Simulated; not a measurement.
Reaction (formal exchange of groups at a C–In bond): `[CH3][In]([CH3])[SH]` + `F[SiH](Cl)S[SiH2]Cl` → `C[Si@@H](Cl)S[Si@@H](F)Cl` + `[CH3][InH][SH]`

Calculated with an electronic-structure code (gas phase, PBE0-D4/def2-TZVP geometries, no zero-point term in ΔE). CCSD(T)/CBS is the MP2 limit (def2-TZVPP, def2-QZVPP) plus CCSD(T) − MP2 in def2-TZVPP, frozen cores. Functionals use def2-TZVPP. def2 core potentials past Kr. For In outer-core shells are correlated without core-valence functions, which leaves a few kJ/mol of doubt a bond. Each species was taken in one conformer, which may not be the lowest.

```json
{"species": "`[CH3][In]([CH3])[SH]`", "PBE-D4 energy (Eh)": "-668.54508"}
{"species": "`F[SiH](Cl)S[SiH2]Cl`", "PBE-D4 energy (Eh)": "-1998.62842"}
{"species": "`C[Si@@H](Cl)S[Si@@H](F)Cl`", "PBE-D4 energy (Eh)": "-2037.92486"}
{"species": "`[CH3][InH][SH]`", "PBE-D4 energy (Eh)": "-629.26197"}
```

**Question.** Work out ΔE.

**Answer.** ΔE = (-2037.92486) + (-629.26197) − (-668.54508) − (-1998.62842) = -0.01333 Eh = -35.0 kJ/mol. CCSD(T)/CBS gives -29.4 kJ/mol.

Largest T1 diagnostic among the species: 0.013.

In def2-TZVPP, CCSD(T) changes the Hartree–Fock value by +4.1 kJ/mol (the triples alone add +0.4 kJ/mol) and MP2 changes it by +6.6 kJ/mol. The D4 term adds −4.7 kJ/mol with B3LYP and −2.5 kJ/mol with PBE0; it sums over pairs of atoms, weighted by their polarisabilities, and B3LYP, whose exchange is more repulsive, gets the larger term.

B3LYP here is the variant with VWN-RPA as its local correlation; programs differ in this.

Wall times of runs on species here (8 to 12 atoms): PBE-D4/def2-TZVPP single point (4 runs), 1.5 to 5.5 s each on 2 to 4 threads, plus one NVIDIA H100 GPU for 2 of the runs; PBE0-D4/def2-TZVP vibrational analysis (2 runs), 96 to 99 s each on 2 to 4 threads. They ran on AMD EPYC 7R13 or Intel Xeon Platinum 8581C (where recorded). Some hosts and some GPUs were shared, so the times are rough. The program was a development build.
